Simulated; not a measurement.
Reactions of C₂H₈FNSi, SMILES `CC(F)[SiH2]N`.

Program: an electronic-structure code. Geometries: PBE0-D4/def2-TZVP. ΔE: electronic, gas phase. CCSD(T)/CBS adds triple-zeta CCSD(T) − MP2 to the extrapolated MP2 energy (def2 sets, frozen cores). This one scheme is used for every species. Triplets are unrestricted, without spin–orbit coupling. One conformer a species, not always the lowest.

**Question.** Order these by ΔE at CCSD(T)/CBS, lowest first. (Estimate.)
A. `CC(F)[SiH2]N` + `N[SiH](N)O` → `N[SiH2]N[SiH](N)O` + `CCF`
B. `CC(F)[SiH2]N` → `[CH]F` + `C[SiH2]N`
C. `CC(F)[SiH2]N` + H₂ → `CC(F)[SiH3]` + NH₃
D. `CC(F)[SiH2]N` → `[CH2]` (triplet) + `N[SiH2]CF`
E. `CC(F)[SiH2]N` + `N#C[SiH](F)F` → `C[Si](F)(F)C#N` + `N[SiH2]CF`
F. `CC(F)[SiH2]N` → `C[SiH2]C(N)F`

**Answer.** A (-103.0 kJ/mol), E (-50.5 kJ/mol), C (+28.1 kJ/mol), F (+52.1 kJ/mol), B (+351.2 kJ/mol), D (+448.4 kJ/mol).

Largest T1 diagnostic: 0.018, for `[CH]F`.

Wall times of runs on species here: PBE0-D4/def2-TZVP vibrational analysis (11 runs), 0.15 s to 3.2 min each. They ran on 2 to 4 threads of various AMD EPYC and Arm Neoverse processors (where recorded). Some shared hosts; development build.
